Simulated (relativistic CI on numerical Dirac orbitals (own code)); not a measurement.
Ac63+: q coefficients and field-shift factors

Calculated at this level of theory: Dirac-Coulomb-Breit CI, KLI orbitals optimised for each configuration, derivatives by finite differences, unscaled Slater integrals, QED left out (own radial code, finite nucleus).

Configurations in the expansion (outside the closed core [Ne]): 3s²3p⁶3d⁸, 3s²3p⁵3d⁹, 3s²3p⁴3d¹⁰, 3s3p⁶3d⁹, 3p⁶3d¹⁰, 3s3p⁵3d¹⁰, 3s²3p⁶3d⁷4s, 3s²3p⁶3d⁷4p. Levels of other configurations are missing.

With x = (α/α₀)² − 1 an excitation energy changes as ω = ω₀ + qx; K = 2q/ω₀ is the relative enhancement. Terms are leading LS components, so labels can repeat. The field-shift factor is F = δν/δ⟨r²⟩ for the transition from the lowest level.

Lowest level 3s²3p⁶3d⁸ ³F4.

```
         Level  ω₀ (cm⁻¹)   q (cm⁻¹)  F (GHz/fm²)
 3s²3p⁶3d⁸ ¹D2      94562       9183        0.317
 3s²3p⁶3d⁸ ¹S0     308498      33800         4.47
 3s²3p⁶3d⁸ ³F3    1293132  1.357e+06         80.4
 3s²3p⁶3d⁸ ³P2    1393137  1.363e+06         80.9
 3s²3p⁶3d⁸ ¹G4    1440120  1.343e+06         81.9
 3s²3p⁶3d⁸ ³P1    1451396  1.376e+06         82.4
 3s²3p⁶3d⁸ ³F2    2659644  2.716e+06          160
 3s²3p⁶3d⁸ ³P0    2912999  2.732e+06          164
3s²3p⁵3d⁹ ³F°4    5076799   1.62e+06          173
3s²3p⁵3d⁹ ¹D°2    5183008  1.636e+06          173
3s²3p⁵3d⁹ ³D°3    5350380   1.65e+06          178
3s²3p⁵3d⁹ ¹P°1    5462902   1.66e+06          158
3s²3p⁵3d⁹ ³D°2    6529507  2.984e+06          255
3s²3p⁵3d⁹ ³P°0    6612094  3.001e+06          253
3s²3p⁵3d⁹ ³F°3    6624155  2.983e+06          250
3s²3p⁵3d⁹ ³P°1    6624861  2.989e+06          253
3s²3p⁴3d¹⁰ ³P2   10490183  3.278e+06          278
3s²3p⁴3d¹⁰ ¹S0   10710938  3.282e+06          325
3s²3p⁵3d⁹ ³P°2   11639706  1.037e+07        -3080
3s²3p⁵3d⁹ ³F°3   11704778  1.036e+07        -3070
3s²3p⁵3d⁹ ³F°2   12770691  1.169e+07        -2980
3s²3p⁵3d⁹ ³D°1   13115107  1.177e+07        -3030
  3s3p⁶3d⁹ ³D3   14245150  1.111e+07       -31900
```

At this charge energies of transitions that change n are usually good to better than 1 %, and those within a shell (Δn = 0) to a few per cent.

Task: Which transition from the lowest level has the largest |K|?

Result: 3s²3p⁶3d⁸ ³F3 at 1293132 cm⁻¹, K = 2.1.
